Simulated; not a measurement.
Neutral berkelium inside a hard spherical wall (all orbitals vanish at R), configuration held at [Rn] 5f9 7s2 and not refilled when levels cross. All-electron calculation, scalar-relativistic Kohn-Sham, PBE, spin-polarised, spherical densities, finite nucleus; open shells are filled with parallel spins first (spin-orbit coupling, left out, can overturn this in heavy ions); Fermi nuclear charge, rms radius 5.82 fm (estimated from 0.836 A^(1/3) + 0.57 fm). Program: a radial shooting solver on a logarithmic mesh with Libxc functionals. Eigenvalues in eV for spin up, with the zero of energy where the potential of the charges vanishes at infinity; a dash marks a level that is unbound or too diffuse for the functional's potential to be trusted. A positive occupied level is held by the wall or, in an anion where self-interaction has pushed it up, behind a barrier. The pressure on the wall is -dE/dV.

[
 {"R (bohr)": "free", "E (hartree)": "-32048.2444", "kinetic (hartree)": "38540.972", "e(6s)": "-55.371", "e(6p)": "-24.556", "e(5f)": "-4.721", "e(7s)": "-4.049", "e(6d, empty)": "-1.108", "e(7p, empty)": "-0.926", "pressure (GPa)": "0"},
 {"R (bohr)": "20", "E (hartree)": "-32048.2444", "kinetic (hartree)": "38540.972", "e(6s)": "-55.371", "e(6p)": "-24.556", "e(5f)": "-4.721", "e(7s)": "-4.049", "e(6d, empty)": "-1.107", "e(7p, empty)": "-0.924", "pressure (GPa)": "< 0.0001"},
 {"R (bohr)": "15", "E (hartree)": "-32048.2444", "kinetic (hartree)": "38540.972", "e(6s)": "-55.369", "e(6p)": "-24.554", "e(5f)": "-4.720", "e(7s)": "-4.048", "e(6d, empty)": "-1.104", "e(7p, empty)": "-0.901", "pressure (GPa)": "0.000139"},
 {"R (bohr)": "12", "E (hartree)": "-32048.2442", "kinetic (hartree)": "38540.976", "e(6s)": "-55.344", "e(6p)": "-24.529", "e(5f)": "-4.695", "e(7s)": "-4.028", "e(6d, empty)": "-1.072", "e(7p, empty)": "-0.792", "pressure (GPa)": "0.00471"},
 {"R (bohr)": "8", "E (hartree)": "-32048.2297", "kinetic (hartree)": "38541.085", "e(6s)": "-54.798", "e(6p)": "-23.992", "e(5f)": "-4.158", "e(7s)": "-3.529", "e(6d, empty)": "-0.496", "e(7p, empty)": "0.474", "pressure (GPa)": "0.514"},
 {"R (bohr)": "7", "E (hartree)": "-32048.2061", "kinetic (hartree)": "38541.224", "e(6s)": "-54.270", "e(6p)": "-23.478", "e(5f)": "-3.636", "e(7s)": "-2.941", "e(6d, empty)": "0.075", "e(7p, empty)": "1.689", "pressure (GPa)": "1.75"},
 {"R (bohr)": "5", "E (hartree)": "-32047.9646", "kinetic (hartree)": "38542.354", "e(6s)": "-51.550", "e(6p)": "-20.929", "e(5f)": "-0.908", "e(7s)": "1.399", "e(6d, empty)": "3.374", "e(7p, empty)": "9.526", "pressure (GPa)": "28.0"},
 {"R (bohr)": "4", "E (hartree)": "-32047.3483", "kinetic (hartree)": "38545.078", "e(6s)": "-47.632", "e(6p)": "-17.320", "e(5f)": "3.218", "e(7s)": "10.008", "e(6d, empty)": "8.722", "e(7p, empty)": "23.264", "pressure (GPa)": "168"},
 {"R (bohr)": "3.5", "E (hartree)": "-32046.4703", "kinetic (hartree)": "38548.923", "e(6s)": "-43.591", "e(6p)": "-13.410", "e(5f)": "7.678", "e(7s)": "20.404", "e(6d, empty)": "14.647", "e(7p, empty)": "38.440", "pressure (GPa)": "493"},
 {"R (bohr)": "2.5", "E (hartree)": "-32038.7326", "kinetic (hartree)": "38579.944", "e(6s)": "-21.657", "e(6p)": "11.602", "e(5f)": "32.566", "e(7s)": "89.248", "e(6d, empty)": "51.508", "e(7p, empty)": "126.96", "pressure (GPa)": "6880"},
 {"R (bohr)": "1.5", "E (hartree)": "-31950.7653", "kinetic (hartree)": "38880.732", "e(6s)": "140.31", "e(6p)": "217.83", "e(5f)": "164.75", "e(7s)": "556.02", "e(6d, empty)": "316.02", "e(7p, empty)": "658.10", "pressure (GPa)": "292000"}
]

Cost: 11 timed runs behind this took 0.32 to 0.39 s of wall time each (median 0.37 s), on one thread (processor not recorded).
